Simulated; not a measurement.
Fe II, 25 electrons, occupied as [Ar] 3d6 4s1 (the NIST ground configuration). All-electron calculation, scalar-relativistic Kohn-Sham, SCAN, spin-polarised, spherical densities, finite nucleus; open shells are filled with parallel spins first; meta-GGA in the generalised Kohn-Sham scheme; Fermi nuclear charge, rms radius 3.7377 fm. Program: a radial shooting solver on a logarithmic mesh with Libxc functionals.

Normalised radial functions P(r) = r R(r), r in bohr:

r          3p up    4s up
0.00748   0.0107   0.0566
0.00974   0.0174   0.0689
0.01278   0.0286   0.0825
0.01678   0.0463   0.0958
0.02203   0.0740   0.1065
0.02868   0.1144   0.1109
0.03765   0.1745   0.1045
0.04941   0.2568   0.0811
0.06486   0.3605   0.0362
0.08446   0.4719  -0.0282
0.1109    0.5709  -0.1061
0.1455    0.6071  -0.1724
0.191     0.5196  -0.1907
0.2487    0.2687  -0.1306
0.3264   -0.1567   0.0163
0.4285   -0.6526   0.1982
0.5624   -1.0441   0.3133
0.7323   -1.1664   0.2684
0.9613   -0.9961   0.0418
1.262    -0.6548  -0.2863
1.656    -0.3303  -0.5732
2.157    -0.1274  -0.6917
2.831    -0.0335  -0.6138
3.715    -0.0051  -0.4059
4.877    -0.0004  -0.1900
6.35     0.0000  -0.0606
8.335    0.0000  -0.0113

3p up: eigenvalue -72.545 eV, 1 radial node at r = 0.298 bohr, <r> = 0.856 bohr, 90 % of the charge inside 1.32 bohr. 4s up: eigenvalue -13.456 eV, 3 radial nodes at r = 0.0759, 0.318, 0.998 bohr, <r> = 2.61 bohr, 90 % of the charge inside 3.88 bohr.

Empty levels of this run are not shown, since the potential may be unsettled where no density lies.

Timing: the run behind this needed 0.19 s of wall time on one thread of Intel Xeon Platinum 8375C. The host was shared with other jobs, which can slow a run.
